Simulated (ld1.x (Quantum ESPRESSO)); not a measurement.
# potassium RRKJ: all-electron and pseudo phase curves

- Element: K (Z = 19)
- Generator: ld1.x (Quantum ESPRESSO) 7.5
- Type: norm-conserving RRKJ (Kleinman–Bylander form)
- Functional: PBE
- Relativity: fully relativistic
- Frozen core: [Ne]
- Valence charge: 9
- Reference configuration: 3s2 3p6 4s1 4p0
- Partial waves: 3p (bound): rc 1.90 bohr; 3d channel at 0.1 Ry: rc 1.95 bohr; 3s (bound): rc 2.15 bohr
- Local potential: the s channel
- Core correction: none

Open shells are filled in proportion to 2j + 1 (rel_dist='average').

Occupied shells without a wave of their own: 4s. They enter only through the test configuration that unscreens the potential.

The phase is arctan(r·u′/u) with u = r·R(r), unwrapped; energies in Ry, scanned from -5 to 5 Ry. A pole is an energy at which the radial function vanishes at the test radius. The pseudo phase is shifted by a multiple of π to meet the all-electron one at the reference energy, and phase errors are pseudo minus all-electron; the curves can meet again beyond the range given. Levels narrower than the energy grid can be missing from the lists of poles.

Problem. For each channel, where are the poles, and over which energies does the pseudopotential scatter like the atom?

Solution.

```json
{"channel": "s", "radius (bohr)": "2.34", "reference energy (Ry)": "-2.60", "poles, all-electron": "-2.32", "poles, pseudo": "-2.32, 3.75", "unbroken range about the reference energy with phases within 0.05 rad": "below -0.5", "phase error 1 Ry above the reference energy (rad)": "-0.013"}
{"channel": "p1/2", "radius (bohr)": "2.34", "reference energy (Ry)": "-1.40", "poles, all-electron": "-0.94", "poles, pseudo": "-0.96", "unbroken range about the reference energy with phases within 0.05 rad": "below 0.6", "phase error 1 Ry above the reference energy (rad)": "-0.012"}
{"channel": "p3/2", "radius (bohr)": "2.34", "reference energy (Ry)": "-1.38", "poles, all-electron": "-0.92", "poles, pseudo": "-0.93", "unbroken range about the reference energy with phases within 0.05 rad": "below 0.7", "phase error 1 Ry above the reference energy (rad)": "-0.013"}
{"channel": "d3/2", "radius (bohr)": "2.34", "reference energy (Ry)": "0.10", "poles, all-electron": "1.18", "poles, pseudo": "1.11", "unbroken range about the reference energy with phases within 0.05 rad": "below 1.9", "phase error 1 Ry above the reference energy (rad)": "-0.022"}
{"channel": "d5/2", "radius (bohr)": "2.34", "reference energy (Ry)": "0.10", "poles, all-electron": "1.18", "poles, pseudo": "1.12", "unbroken range about the reference energy with phases within 0.05 rad": "below 1.9", "phase error 1 Ry above the reference energy (rad)": "-0.022"}
```

Phases in the p1/2 channel:

| E (Ry) | all-electron | pseudo |
| --- | --- | --- |
| -5.00 | 1.359 | 1.358 |
| -4.48 | 1.343 | 1.341 |
| -3.96 | 1.321 | 1.319 |
| -3.44 | 1.290 | 1.287 |
| -2.92 | 1.240 | 1.236 |
| -2.40 | 1.137 | 1.130 |
| -1.88 | 0.731 | 0.716 |
| -1.36 | -1.219 | -1.219 |
| -0.84 | -1.609 | -1.616 |
| -0.32 | -1.730 | -1.743 |
| 0.20 | -1.814 | -1.841 |
| 0.72 | -1.905 | -1.960 |
| 1.24 | -2.040 | -2.170 |
| 1.76 | -2.295 | -2.678 |
| 2.28 | -2.893 | -3.658 |
| 2.80 | -3.768 | -4.217 |
| 3.32 | -4.223 | -4.436 |
| 3.84 | -4.421 | -4.546 |
| 4.36 | -4.527 | -4.613 |
| 4.88 | -4.593 | -4.660 |

Run time: the run behind this took 1.4 s on one thread (processor not recorded).
